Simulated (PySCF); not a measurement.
Members of one family of related compounds. Level of theory: TDDFT CAM-B3LYP/def2-SVPD, vertical, gas phase, core orbitals frozen in the response, def2 core potentials past Kr in PySCF 2.14.0, density-fitted response routines. Geometries: PBE0-D3(BJ)/def2-SVP; one conformer of each isolated species. Triplets are in the Tamm–Dancoff approximation. Atoms past krypton carry core potentials; spin–orbit coupling is left out.

Task: Rank by computed lowest singlet excitation energy, lowest first.
A. W(IMe)(CO)5 (`Cn1cc[n+](C)[c-]1->[W](<-[C-]#[O+])(<-[C-]#[O+])(<-[C-]#[O+])(<-[C-]#[O+])<-[C-]#[O+]`)
B. W(NMe3)(CO)5 (`C[N](C)(C)->[W](<-[C-]#[O+])(<-[C-]#[O+])(<-[C-]#[O+])(<-[C-]#[O+])<-[C-]#[O+]`)
C. W(CNtBu)(CO)5 (`CC(C)(C)[N+]#[C-]->[W](<-[C-]#[O+])(<-[C-]#[O+])(<-[C-]#[O+])(<-[C-]#[O+])<-[C-]#[O+]`)
D. W(SMe2)(CO)5 (`C[S](C)->[W](<-[C-]#[O+])(<-[C-]#[O+])(<-[C-]#[O+])(<-[C-]#[O+])<-[C-]#[O+]`)

Result: B (3.03 eV), D (3.16 eV), A (3.30 eV), C (3.46 eV).

```json
{"SMILES": "C[N](C)(C)->[W](<-[C-]#[O+])(<-[C-]#[O+])(<-[C-]#[O+])(<-[C-]#[O+])<-[C-]#[O+]", "S1 (eV)": "3.03", "first f ≥ 0.01 (nm)": "410", "LUMO (eV)": "-1.01", "HOMO (eV)": "-7.28", "α (au)": "173.2", "S1 mainly": "H→L (76%)"}
{"SMILES": "C[S](C)->[W](<-[C-]#[O+])(<-[C-]#[O+])(<-[C-]#[O+])(<-[C-]#[O+])<-[C-]#[O+]", "S1 (eV)": "3.16", "first f ≥ 0.01 (nm)": "392", "LUMO (eV)": "-0.98", "HOMO (eV)": "-7.34", "α (au)": "175.3", "S1 mainly": "H→L (86%)"}
{"SMILES": "Cn1cc[n+](C)[c-]1->[W](<-[C-]#[O+])(<-[C-]#[O+])(<-[C-]#[O+])(<-[C-]#[O+])<-[C-]#[O+]", "S1 (eV)": "3.30", "first f ≥ 0.01 (nm)": "367", "LUMO (eV)": "-0.38", "HOMO (eV)": "-6.91", "α (au)": "203.4", "S1 mainly": "H-1→L+1 (61%)"}
{"SMILES": "CC(C)(C)[N+]#[C-]->[W](<-[C-]#[O+])(<-[C-]#[O+])(<-[C-]#[O+])(<-[C-]#[O+])<-[C-]#[O+]", "S1 (eV)": "3.46", "first f ≥ 0.01 (nm)": "317", "LUMO (eV)": "-0.47", "HOMO (eV)": "-7.33", "α (au)": "207.1", "S1 mainly": "H-1/H→L+1/L+2 (98%)"}
```

H and L stand for HOMO and LUMO. A slash joins orbitals within 0.01 eV of each other, whose weights are summed (≥ marks a lower bound).

- `C[N](C)(C)->[W](<-[C-]#[O+])(<-[C-]#[O+])(<-[C-]#[O+])(<-[C-]#[O+])<-[C-]#[O+]`: for S1 the Löwdin share of tungsten is 49% in HOMO and at most 11% in LUMO.
- `C[S](C)->[W](<-[C-]#[O+])(<-[C-]#[O+])(<-[C-]#[O+])(<-[C-]#[O+])<-[C-]#[O+]`: for S1 the Löwdin share of tungsten is 48% in HOMO and at most 10% in LUMO.
- `Cn1cc[n+](C)[c-]1->[W](<-[C-]#[O+])(<-[C-]#[O+])(<-[C-]#[O+])(<-[C-]#[O+])<-[C-]#[O+]`: for S1 the Löwdin share of tungsten is 49% in HOMO-1 and at most 12% in LUMO+1.
- `CC(C)(C)[N+]#[C-]->[W](<-[C-]#[O+])(<-[C-]#[O+])(<-[C-]#[O+])(<-[C-]#[O+])<-[C-]#[O+]`: for S1 the Löwdin share of tungsten is 48% in HOMO and at most 11% in LUMO+1.

Timing: 4 timed runs behind this (TDDFT CAM-B3LYP/def2-SVPD; inputs of 20 to 26 atoms) took 1.7 to 4.8 min of wall time each, on 2 threads of various AMD EPYC and Intel Xeon processors. The hosts were shared, so the times are rough.
